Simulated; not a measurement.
CH3N, SMILES `C=N` (charge 0, multiplicity 3).

Cartesian coordinates (Å):
```xyz
5

C     -0.4211    -0.0531     0.1191
N      0.8050     0.1751    -0.4410
H     -0.9681    -0.9278    -0.2301
H     -1.0178     0.8216     0.3741
H      1.6019    -0.0158     0.1779
```
Charge 0, spin multiplicity 3.

Frozen-core energies in 6-31g from the program at a geometry from B3LYP-D3(BJ)/def2-TZVP; the HF reference has <S^2> = 2.01 and the T1 diagnostic is 0.020.

```
level  energy (Ha)
-----  -----------
HF       -93.92074
MP2      -94.07631
CCSD     -94.10307
```

Estimate the energies of CCSD(T), CCSDT, CCSDT(Q) and CCSDTQ, and give each level's difference from CCSDTQ.


```csv
level,energy (Ha),difference from CCSDTQ (mHa)
MP2,-94.07631,31.00
CCSD,-94.10307,4.24
CCSD(T),-94.10647,0.84
CCSDT,-94.10702,0.29
CCSDT(Q),-94.10732,-0.01
CCSDTQ,-94.10731,0.00
```
